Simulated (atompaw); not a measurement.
Building the PAW (atompaw) potential for zinc (PBE, non-relativistic).

The input file (atompaw 4.2.0.5):

```
Zn 30
GGA-PBE loggrid 1500 logderivrange -2 5 176
4 4 3 0 0 0
4 1 0
0 0 0
c
c
c
v
c
c
v
c
1
2.50 2.25 2.35 2.10
y
1.05
n
y
0.95
n
custom rrkj gramschmidtortho gaussian
2 -0.5 troulliermartins
2.50
2.50
2.50
2.50
PWSCFOUT
UPFDX 0.0125d0 UPFXMIN -7.d0 UPFZMESH 30.d0
END
```

Command:

```bash
atompaw < Zn.input > Zn.log
```

Resulting log (summary file):

```
[... start of the log left out ...]
   4  1      0.0000000E+00 -8.5216868E-02

 Total energy
   Total                    :    -3558.36559387720854
   Valence                  :     -142.43256454673278

 PAW parameters:
       lmax =            1
         rc =    2.5094956231593568
        irc =         1087
   rc_shape =    2.2503836946607780
    rc_vloc =    2.3664710904572814
    rc_core =    2.1044091646454213
   Vloc: Norm-conserving Troullier-Martins with l= 2;e=  -5.0000E-01
   Projector type: RRKJ pseudization + Gram-Schmidt ortho.
   Gaussian compensation charge shape with gausstol =   1.0000E-04

 Number of basis functions     4
 No.   n  nodes  l      Energy         Cp coeff         Occ
  1    4    3    0   -0.4281651E+00  0.1000000E+01  0.2000000E+01
  2  999    4    0    0.1050000E+01  0.2567557E-01  0.0000000E+00
  3    4    2    1   -0.8521687E-01  0.1000000E+01  0.0000000E+00
  4  999    3    1    0.9500000E+00  0.1352806E-01  0.0000000E+00

 Eigenvalues of overlap operator (in the basis of projectors):
    1       -2.34546806E+01
    2        3.34371238E-02
    3        4.00201666E-01
    4        6.26160287E+00

The overlap operator has at least one negative eigenvalue!
It might be not positive definite...
Program is stopping.
This probably means that your projectors are too similar
or that your PAW basis is incomplete.
Advice: try to change your input parameters (f.i. : reference energies).
```

The run stopped because the overlap operator built from these waves and projectors is not positive definite.

The run took about 1 s on one core of a shared server CPU.
